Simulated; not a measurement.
All-electron atom: Cn XXXVII in [Xe] 4f14 5d6 6s2 (not the ground configuration). Calculated with a radial shooting solver on a logarithmic mesh with Libxc functionals: scalar-relativistic Kohn-Sham, PBE, spin-polarised, spherical densities, point nucleus; open shells are filled with parallel spins first (spin-orbit coupling, left out, can overturn this in heavy ions). Some entries of the table are withheld. Estimate them.

orbital,occ.,eigenvalue (hartree),<1/r> (bohr^-1)
1s up,1,-7165.429,192.6
1s down,1,-7165.428,192.6
2s up,1,-1493.984,45.24
2s down,1,-1493.919,45.24
2p up,3,-1123.252,31.37
2p down,3,-1123.189,31.37
3s up,1,-431.4611,16.02
3s down,1,-431.4283,16.01
3p up,3,-332.7104,12.29
3p down,3,-332.6771,12.29
3d up,5,-274.8987,11.06
3d down,5,-274.8453,11.06
4s up,1,-152.6129,7.008
4s down,1,-152.5485,7.006
4p up,3,-120.4795,5.632
4p down,3,-120.4243,5.631
4d up,5,-98.36574,5.049
4d down,5,-98.29939,5.050
4f up,7,-78.09446,4.701
4f down,7,-78.02836,4.703
5s up,1,-68.02620,3.438
5s down,1,-67.78681,3.448
5p up,3,-56.47928,2.868
5p down,3,-56.19382,2.872
5d up,5,-47.60366,2.567
5d down,1,-47.31508,2.566
6s up,1,-37.93839,1.971
6s down,1,-37.78203,1.962
6p up,0,(1),1.703
6p down,0,(2),1.697
7s up,0,(3),1.283
7s down,0,(4),1.279

Answer. 
(1) 6p up eigenvalue (hartree): -32.85266
(2) 6p down eigenvalue (hartree): -32.73400
(3) 7s up eigenvalue (hartree): -24.38945
(4) 7s down eigenvalue (hartree): -24.32587

Run time: the run behind this took 0.27 s (wall time) on one thread (processor not recorded).
